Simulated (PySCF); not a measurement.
## Computed vibrations of Gd(CN)3

Gd(CN)3 (singlet in the valence; each metal's 4f electrons, 7 of them, lie in its core potential, out of spins and levels). PySCF 2.14.0, RKS PBE, Gd lcecp-1-SVP with ECP53, C def2-SVP, N def2-SVP; non-relativistic Hamiltonian with scalar-relativistic core potentials where named; density fitting; no spin-orbit coupling. Central differences of gradients.

```xyz
7

Gd    0.0000    0.0000    0.0000
C     2.3705    0.0000    0.0000
N     3.5513    0.0000    0.0000
C    -1.1853    2.0529    0.0000
N    -1.7757    3.0755    0.0000
C    -1.1852   -2.0529    0.0000
N    -1.7757   -3.0755    0.0000
```

Run from Python with OMP_NUM_THREADS=2. Where DIIS fails, smearing, a level shift and second-order steps follow.
It took 50 s on 2 threads of Arm Neoverse V1, with other jobs on the host.

What are the harmonic wavenumbers and infrared intensities?

Modes are labelled in D3h; negative numbers are unstable modes, those under 60 cm⁻¹ near the noise; a finer grid moves soft modes by up to 10 cm⁻¹.
| cm⁻¹ | km/mol | symmetry |
| --- | --- | --- |
| -35 | – | a2'' |
| 46 | 7.7 | e' |
| 46 | 7.7 | e' |
| 93 | 4.3 | a2'' |
| 117 | 0.0 | e'' |
| 117 | 0.0 | e'' |
| 134 | 0.0 | a2' |
| 216 | 0.0 | e' |
| 216 | 0.0 | e' |
| 338 | 0.0 | a1' |
| 361 | 122.7 | e' |
| 361 | 122.7 | e' |
| 2166 | 155.5 | e' |
| 2166 | 155.5 | e' |
| 2170 | 0.0 | a1' |

Is this a minimum?

Probably not: 1 unstable, though so soft as to be near the noise; the lowest moves the atoms so:
```
Gd   0.00  0.00 -0.20
C    0.00  0.00  0.40
N    0.00  0.00  0.40
C    0.00  0.00  0.40
N    0.00  0.00  0.40
C    0.00  0.00  0.40
N    0.00  0.00  0.40
```

An lcecp potential fixes the number of 4f electrons, so in runs with it no electron can move into or out of that shell.
